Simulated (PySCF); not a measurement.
**Electron correlation in Th⁷²⁺ (thorium, charge +72)**

[Ar], closed-shell 1S. All numbers are calculated (PySCF 2.14, scalar relativity by spin-free X2C-1e, in an uncontracted even-tempered set (17 s from 24 bohr⁻², ratio 2.5; 13 p from 31 bohr⁻², ratio 2.5; 4 d from 120 bohr⁻², ratio 2.7; 4 f from 190 bohr⁻², ratio 2.7)). Frozen: 1s2; 16 electrons correlated; the 19 highest virtual orbitals of each spin left out.

| level | correlation energy (mhartree) |
| --- | --- |
| CCSD | -760.79 |
| (T) | -0.53 |
| CCSD(T) | -761.32 |

Diagnostics: T1 = 0.00011, D1 = 0.0002, largest double amplitude 0.010.

**Question.** Is a single reference adequate?

**Answer.** Yes, within this model without spin-orbit coupling: T1 lies below 0.03 and no double amplitude reaches 0.07.

At this charge the one-electron X2C treatment keeps the bare 1/r₁₂, with no two-electron picture change or Breit term. The effect here is smaller than on the frozen 1s shell; and a scalar Hamiltonian misses the large spin-orbit splitting of the p shells, which matters for ns² → np² pairs.
